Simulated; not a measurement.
Reactions of C₃H₄OS (`C=CSC=O`).

Computed with an electronic-structure code on PBE0-D4/def2-TZVP structures; ΔE is electronic, products minus reactants. CCSD(T)/CBS adds triple-zeta CCSD(T) − MP2 to the extrapolated MP2 energy (def2 sets, frozen cores). This one scheme is used for every species, atoms too. Functionals use def2-TZVPP. Open shells (•) are unrestricted, without spin–orbit coupling. Spin–orbit coupling would lower the free atoms: a little for C, O, S. Bonds to Ge are less sure, by a few kJ/mol each and by 10 to 20 or more in all where they break to atoms, as the def2 sets lack core-valence functions. Scalar relativity is left out up to krypton. One conformer a species, not always the lowest.

| reaction | HF/CBS(def2) (kcal/mol) | PBE-D4 (kcal/mol) | CCSD/CBS(def2) (kcal/mol) | r2SCAN-D4 (kcal/mol) |
| --- | --- | --- | --- | --- |
| `C=CSC=O` → 3 C• + 4 H• + O• + S• | 619.9 | 927.2 | 866.7 | 897.2 |
| `C=CSC=O` → `C#CSCO` | 31.6 | 36.8 | 29.8 | 36.4 |
| `C=CSC=O` + `[NH2][GeH3]` → `O=C[NH][GeH3]` + `C=CS` | -14.1 | -7.8 | -10.5 | -8.7 |
| `C=CSC=O` + `O[SiH2][SiH2]O` → `O=CO[SiH2][SiH2]O` + `C=CS` | -11.3 | -5.2 | -7.3 | -6.0 |

(1) Give the CCSD(T)/CBS values in the same order. (Estimate.)

Largest T1 diagnostic: 0.016, for `C=CSC=O`.

Results:

(1) The program gave: 886.5, 30.8, -9.5, -6.5 kcal/mol.

Wall times of runs on species here (7 to 12 atoms): PBE0-D4/def2-TZVPP single point (7 runs), 0.75 to 5 s each on 2 to 4 threads, plus one NVIDIA H100 GPU for one of the runs; PBE0-D4/def2-TZVP vibrational analysis (6 runs), 20 s to 3.2 min each on 2 to 4 threads. They ran on various AMD EPYC, Arm Neoverse and Intel Xeon processors (where recorded). Some hosts and some GPUs were shared with other jobs. The program was a development build.
